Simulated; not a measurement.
Consider the ligand exchange at a Zn–C bond: `S[CH2][ZnH]` + `C[SiH2]O` → `C[SiH2][O][ZnH]` + CH₃SH.

Gas-phase electronic energies from the program, PBE0-D4/def2-TZVP geometries. CCSD(T)/CBS is the MP2 limit (def2-TZVPP, def2-QZVPP) plus CCSD(T) − MP2 in def2-TZVPP, frozen cores. This one scheme is used for every species. Functionals use def2-TZVPP. Scalar relativity is left out up to krypton. One conformer a species, not always the lowest.

| level | ΔE (eV) |
| --- | --- |
| BLYP-D4 | -0.97 |
| PBE0-D4 | -0.92 |
| r2SCANh-D4 | -0.99 |
| revPBE | -0.89 |
| BHLYP | -1.08 |
| LC-ωPBE | -0.99 |
| MP2/def2-SVP | -1.19 |
| HF/def2-QZVPP | -1.24 |

(1) What does CCSD(T)/CBS give? (Estimate.)

Largest T1 diagnostic among the species: 0.015.

Answers

(1) The program gave: -1.00 eV. The listed levels differ from it by 0.03, 0.08, 0.01, 0.11, -0.08, 0.01, -0.19, -0.24 eV.

Leaving LDA and LC-ωPBE aside and taking each functional with its dispersion term where it has one, the values, not all of them listed here, spread over 0.20 eV, from BHLYP-D4 to PBE-D4. LDA lies +0.03 eV from PBE without D4. From PBE to PBE0 (25 % exact exchange), in def2-TZVPP and without D4, ΔE moves by −0.04 eV. At CCSD(T), def2-SVP lies −0.18 eV from the extrapolated value and def2-TZVPP −0.01 eV.

Wall times of runs on species here (6 to 10 atoms): CCSD(T)/def2-SVP single point (2 runs), 0.2 to 4.7 s each on 2 to 4 threads; PBE0-D4/def2-TZVP vibrational analysis (4 runs), 7.5 s to 2.3 min each on 2 to 4 threads, plus one NVIDIA H100 GPU for one of the runs. They ran on various AMD EPYC, Arm Neoverse and Intel Xeon processors (where recorded). Some hosts and some GPUs were shared, and the program was a development build.
